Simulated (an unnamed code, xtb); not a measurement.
**Relative energy of two structures of BClH6Si2**

Structure X is `B[Si@H]([SiH3])Cl`, a singlet and structure Y is a singlet given by its coordinates. Both are isolated molecules in the gas phase, relaxed with PBE-D3(BJ)/def2-SVP; the shapes shown needn't be the lowest conformers.

X (Å):

```csv
atom,x (Å),y (Å),z (Å)
B,-0.7605,1.4690,0.9110
Cl,1.3794,0.0550,-1.4087
Si,-0.5496,0.7342,-0.9236
Si,-1.9318,-1.1942,-0.9455
H,0.0399,1.2595,1.7996
H,-1.7992,2.0462,1.1768
H,-1.0135,1.6482,-2.0274
H,-1.4983,-2.1381,0.1421
H,-3.3745,-0.8210,-0.7313
H,-1.7789,-1.8729,-2.2794
```

Y (Å):

```xyz
10

B    -1.6101    0.3130    0.8413
Cl    1.8212    0.8754    0.1741
Si   -1.1428   -1.4698   -0.1937
Si   -0.2095    1.0829   -0.1822
H    -0.3727   -1.3448   -1.4992
H    -2.4452   -2.1195   -0.5734
H    -0.3040   -2.3643    0.6736
H    -1.4592    0.0719    2.0226
H    -2.6734    0.6991    0.3790
H    -0.3156    1.5552   -1.6086
```

Close contacts (Å): B1–Si3 2.11, B1–Si4 1.90, Cl2–Si4 2.07, Si3–Si4 2.72, B1–H8 1.22, B1–H9 1.22, Si3–H5 1.52, Si3–H6 1.50, Si3–H7 1.50, Si4–H10 1.51.

Which of the two would you expect CCSD(T)/def2-SVP + ΔMP2/def2-TZVPP electronic energies to favour?

Structure X; the calculation gives E(Y) − E(X) = +8.6 kJ/mol.

The same difference at several levels:

| level | geometry | E(Y) − E(X) (kJ/mol) | departure from the last row (kJ/mol) | job, with rough time for the two |
| --- | --- | --- | --- | --- |
| PBE-D3(BJ)/def2-SVP | PBE-D3(BJ)/def2-SVP | −18.6 | −27.2 | optimisation, 59 s |
| HF/def2-SVP | PBE-D3(BJ)/def2-SVP | +80.6 | +72.1 | part of the CCSD(T) run |
| MP2/def2-SVP | PBE-D3(BJ)/def2-SVP | +4.0 | −4.6 | part of the CCSD(T) run |
| CCSD(T)/def2-SVP | PBE-D3(BJ)/def2-SVP | +11.5 | +2.9 | single point |
| CCSD(T)/def2-SVP + ΔMP2/def2-TZVPP | PBE-D3(BJ)/def2-SVP | +8.6 |  | single point, 20 s |

PBE-D3(BJ)/def2-SVP puts the two in the other order. The largest departure from CCSD(T)/def2-SVP + ΔMP2/def2-TZVPP is that of HF/def2-SVP, 72.1 kJ/mol. Levels run at GFN2-xTB geometries aren't shown. The last row adds to CCSD(T) the change of the MP2 difference between the two basis sets, here −2.9 kJ/mol.

With harmonic frequencies from PBE-D3(BJ)/def2-SVP (ideal gas, rigid rotor, one conformer each, 298.15 K, 1 atm): the zero-point term adds +1.3 kJ/mol; ΔH is +8.8 and ΔG +11.2 kJ/mol.

The correlated steps freeze 16 core orbitals. Programs: unnamed code; the last row on 2 threads of Intel(R) Xeon(R) Platinum 8259CL CPU @ 2.50GHz (Skylake/Cascade Lake) on a shared host.
